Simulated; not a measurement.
The plutonium ion Pu62+, 32 electrons, occupied as [Ar] 3d10 4s2 4p2. Method: scalar-relativistic Kohn-Sham, BLYP, spin-polarised, spherical densities, finite nucleus; open shells are filled with parallel spins first (spin-orbit coupling, left out, can overturn this in heavy ions); Fermi nuclear charge, rms radius 5.8948 fm; computed with a radial shooting solver on a logarithmic mesh with Libxc functionals.

Unscreened Slater integrals over Kohn-Sham orbitals (eV). They are taken over the spin-up orbitals. Empty in this configuration: 4d.

| integral | value |
|---|---|
| F0(4p,4p) | 83.893 |
| F2(4p,4p) | 43.302 |
| F0(4p,4s) | 85.620 |
| G1(4p,4s) | 57.087 |
| F0(4p,3d) | 105.83 |
| F2(4p,3d) | 31.521 |
| G1(4p,3d) | 10.182 |
| G3(4p,3d) | 10.410 |
| F0(4p,3p) | 104.05 |
| F2(4p,3p) | 33.537 |
| G0(4p,3p) | 9.2483 |
| G2(4p,3p) | 11.064 |
| F0(4p,4d) | 84.411 |
| F2(4p,4d) | 42.821 |
| G1(4p,4d) | 52.628 |
| G3(4p,4d) | 33.940 |
| F0(4s,4s) | 87.563 |
| F0(4s,3d) | 109.06 |
| G2(4s,3d) | 10.947 |
| F0(4s,3p) | 107.16 |
| G1(4s,3p) | 11.294 |
| F0(4s,4d) | 86.249 |
| G2(4s,4d) | 42.651 |
| F0(3d,3d) | 188.14 |
| F2(3d,3d) | 96.620 |
| F4(3d,3d) | 62.349 |
| F0(3d,3p) | 176.15 |
| F2(3d,3p) | 84.670 |
| G1(3d,3p) | 91.935 |
| G3(3d,3p) | 61.049 |
| F0(3d,4d) | 108.35 |
| F2(3d,4d) | 33.767 |
| F4(3d,4d) | 17.306 |
| G0(3d,4d) | 10.599 |
| G2(3d,4d) | 13.848 |
| G4(3d,4d) | 11.019 |
| F0(3p,3p) | 169.36 |
| F2(3p,3p) | 84.355 |
| F0(3p,4d) | 105.53 |
| F2(3p,4d) | 33.681 |
| G1(3p,4d) | 8.3052 |
| G3(3p,4d) | 8.8150 |
| F0(4d,4d) | 85.267 |
| F2(4d,4d) | 43.167 |
| F4(4d,4d) | 29.501 |

Derived for the open shells (J is the average intra-shell exchange parameter used in DFT+U). 4p: J = F2/5 = 8.660 eV.

Run time: the calculation behind this took 0.2 s (wall time) on one thread (processor not recorded).
